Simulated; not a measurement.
Reactions of `[OH][GaH][CH2][AlH2]`.

Computed with an electronic-structure code on PBE0-D4/def2-TZVP structures; ΔE is electronic, products minus reactants. CCSD(T)/CBS adds triple-zeta CCSD(T) − MP2 to the extrapolated MP2 energy (def2 sets, frozen cores). This one scheme is used for every species. DFT in def2-TZVPP. For Ga outer-core shells are correlated without core-valence functions, which leaves a few kJ/mol of doubt a bond. Scalar relativity is left out up to krypton. One conformer a species, not always the lowest. Close contacts that the SMILES don't draw, and that count in the energies: Al···S 2.51 Å in `N=CS[CH2][AlH2]`.

```tsv
reaction	PBE-D4 (eV)	ωB97M-V (eV)
`[OH][GaH][CH2][AlH2]` + H₂S → `[OH][GaH][SH]` + `[CH3][AlH2]`	-0.84	-0.84
`[OH][GaH][CH2][AlH2]` + H₂O → `[OH][GaH][OH]` + `[CH3][AlH2]`	-0.48	-0.53
`[OH][GaH][CH2][AlH2]` + `C#N` → `N#[C][GaH][OH]` + `[CH3][AlH2]`	-0.28	-0.35
`[OH][GaH][CH2][AlH2]` + `N=CS` → `N=CS[CH2][AlH2]` + `[OH][GaH2]`	0.37	0.47
```

(1) Give the CCSD(T)/CBS values in the same order. (An estimate is asked.)

Largest T1 diagnostic: 0.015, for `N#[C][GaH][OH]`.

## Answers

(1) The program gave: -0.79, -0.45, -0.27, 0.53 eV.

Wall-clock times of runs on species here (3 to 11 atoms): PBE0-D4/def2-TZVPP single point (11 runs), 0.2 to 5 s each; PBE0-D4/def2-TZVP vibrational analysis (8 runs), 0.8 s to 2.4 min each. They ran on 2 to 4 threads of various AMD EPYC and Arm Neoverse processors (where recorded). Some hosts were shared with other jobs. The program was a development build.
